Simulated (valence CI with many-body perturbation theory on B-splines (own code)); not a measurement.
**Rg106+ in brief**

Calculated by relativistic CI+MBPT: three valence electrons over a frozen Dirac-Fock core [He], a basis of 11 s, 11 p, 10 d, 8 f, 5 g, 2 h functions for each j, with the one-electron correlation potential Σ1 (screened to all orders), the two-electron term Σ2, the three-electron term Σ3, Breit, model QED; selected single and double excitations, second order for the rest, scaled by the run's own slope (own B-spline code, finite nucleus).

No measured spectrum was set against this ion. As an estimate, large intervals hold to a few tenths of a per cent, small ones and those within an open d or f shell to about a per cent. The start configuration was taken from a lighter ion of the sequence.

Levels are named by their leading jj configuration (3d3/2^4 stands for four electrons in 3d with j = 3/2), which in mixed levels can hold well under half, so a name can repeat and another be missing.

Rates and lifetimes use the calculated energies. Strong lines usually hold to 10 to 20 %, long lifetimes can be off by a factor of two.

(1) What is the ground level?

(2) How well does LS coupling describe the low levels?

(3) Where does the other parity begin?

(4) What is the ionisation energy?

(5) Among levels below 3494.9 Ry, which E1 lines absorb most strongly from the ground level?

Answers

(1) (2s^2 2p1/2) J=1/2, composition 100 % 2s2 2p 2P°, g = 0.527.

(2) Among the lowest 20 levels the leading LS term, summed over configurations, holds 77 % on average. For single configurations the figures are 76 % in LS and 99 % in jj coupling. Terms mix most in the J = 1/2 level at 37.5 Ry, where the leading one holds 46 %.

(3) At (2s 2p1/2^2) J=1/2, 37.5 Ry.

(4) 51966 eV.

(5) to (2s 2p1/2 2p3/2) J=3/2 at 0.1089 nm, f = 0.392; to (2s^2 3d3/2) J=3/2 at 0.03684 nm, f = 0.386; to (2s 2p1/2 2p3/2) J=1/2 at 0.1088 nm, f = 0.202.

Cost: the calculation behind this needed 86 s on one thread of Arm Neoverse V2. The host was shared, so the time is rough.
